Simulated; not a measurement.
Species: Fm II. Configuration: [Rn] 5f12 7s1 (the NIST ground configuration). Calculated with a radial shooting solver on a logarithmic mesh with Libxc functionals: Dirac Kohn-Sham, PBEsol, spin-unpolarised, spherical densities, point nucleus; open shells are shared between the two j in proportion to 2j + 1.

Normalised radial functions P(r) = r R(r) (large component), r in bohr:

r,6p1/2
0.001105,0.0199
0.001296,0.0228
0.001521,0.0261
0.001785,0.0300
0.002095,0.0345
0.002458,0.0399
0.002885,0.0462
0.003358,0.0532
0.003941,0.0617
0.004625,0.0716
0.005428,0.0831
0.006369,0.0961
0.007474,0.1107
0.008771,0.1267
0.01029,0.1435
0.01198,0.1595
0.01406,0.1751
0.0165,0.1874
0.01937,0.1939
0.02273,0.1912
0.02667,0.1755
0.0313,0.1434
0.03673,0.0923
0.04275,0.0264
0.05017,-0.0570
0.05888,-0.1449
0.0691,-0.2207
0.08108,-0.2631
0.09515,-0.2511
0.1117,-0.1713
0.131,-0.0287
0.1525,0.1378
0.179,0.2942
0.2101,0.3685
0.2465,0.3116
0.2893,0.1180
0.3395,-0.1583
0.3984,-0.4140
0.4675,-0.5354
0.5443,-0.4589
0.6387,-0.1803
0.7496,0.2187
0.8796,0.6130
1.032,0.8922
1.211,1.0015
1.422,0.9480
1.668,0.7824
1.942,0.5810
2.279,0.3771
2.674,0.2156
3.138,0.1076
3.683,0.0461
4.322,0.0166
5.072,0.0049
5.952,0.0011
6.929,0.0002
8.131,0.0000
9.542,0.0000
11.2,0.0000

6p1/2: eigenvalue -43.282 eV, 4 radial nodes at r = 0.0451, 0.135, 0.311, 0.689 bohr, <r> = 1.40 bohr, 90 % of the charge inside 2.03 bohr.

Run time: the run behind this took 0.26 s (wall time) on one thread (processor not recorded).
